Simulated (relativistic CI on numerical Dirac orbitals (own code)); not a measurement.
**One change at a time: Th32+**

Base calculation: Dirac-Coulomb-Breit CI, separate exchange-only KLI orbitals for each configuration, QED by a radiative potential, unscaled Slater integrals.

Configuration list (outside the closed core [Ar] 3d10): 4s2 4p6 4d10 4f12, 4s2 4p6 4d10 4f11 5s, 4s2 4p6 4d9 4f13, 4s2 4p6 4d10 4f10 5s2, 4s2 4p6 4d10 4f11 5p, 4s2 4p6 4d8 4f14, 4s2 4p6 4d10 4f10 5s 5p, 4s2 4p5 4d10 4f13, 4s2 4p6 4d9 4f12 5s, 4s2 4p6 4d10 4f11 5f, 4s 4p6 4d10 4f13, 4s2 4p6 4d10 4f11 6s, 4s2 4p4 4d10 4f14, 4s2 4p6 4d10 4f11 6p, 4s2 4p5 4d9 4f14, 4p6 4d10 4f14. Levels of other configurations are missing.

Variants: (1) configuration mixing switched off; (2) one mean potential for all configurations. Shifts of the energy above 4s2 4p6 4d10 4f12 3H_6, in cm⁻¹, for the lowest level and the first level of each name with at least 55 % of one term (blank where a level changes its place among those of its configuration and J or its character, or is not in the variant):

| Level | Base | Δ(1) | Δ(2) |
| --- | --- | --- | --- |
| 4s2 4p6 4d10 4f12 3H_6 | 0 | 0 | 0 |
| 4s2 4p6 4d10 4f12 3F_4 | 12176 | +1597 | +5 |
| 4s2 4p6 4d10 4f12 3H_5 | 76388 | -33 | -167 |
| 4s2 4p6 4d10 4f12 3F_3 | 94138 | +1356 | -168 |
| 4s2 4p6 4d10 4f12 3P_0 | 119534 | +6222 | -31 |
| 4s2 4p6 4d10 4f12 3P_2 | 132372 | +2737 | -176 |
| 4s2 4p6 4d10 4f12 1I_6 | 147275 | +171 | -169 |
| 4s2 4p6 4d10 4f12 3P_1 | 159472 | +3805 | -174 |
| 4s2 4p6 4d10 4f12 3H_4 | 164117 | +678 | -340 |
| 4s2 4p6 4d10 4f12 1S_0 | 299546 | +9788 | -337 |
| 4s2 4p6 4d10 4f11 5s 5I°_8 | 1294707 | -171 | +3243 |
| 4s2 4p6 4d10 4f11 5s 3I°_7 | 1311349 | -10 | +3414 |
| 4s2 4p6 4d10 4f11 5s 5I°_7 | 1373559 | -102 | +3922 |
| 4s2 4p6 4d10 4f11 5s 3K°_8 | 1425859 | -100 | +3512 |
| 4s2 4p6 4d10 4f11 5s 3P°_0 | 1454574 | -67 | +3352 |
| 4s2 4p6 4d10 4f11 5s 5D°_4 | 1469847 | +31 | +3340 |
| 4s2 4p6 4d10 4f11 5s 3L°_9 | 1471001 | -54 | +3296 |
| 4s2 4p6 4d10 4f11 5s 3H°_4 | 1507257 | +40 | +3323 |

At this charge energies of transitions that change n are usually good to better than 1 %, and those within a shell (Δn = 0) to a few per cent. Terms inside the open d or f shell come out 10 to 20 % too wide with unscaled integrals.

Ionisation energy from the two ground configurations alone: base 1270.05 eV. The NIST ASD value (theoretical) is 1240 eV. The gap of more than 2 % comes from missing correlation, or from a tabulated value that is itself an estimate.

LS names give the leading component of a level, which can be under half, so a name can repeat, a term be missing and a line seem to break the LS rules.

Run times: 3 timed runs behind this took 2.4 to 3.6 s of wall time each, on one thread (processor not recorded).
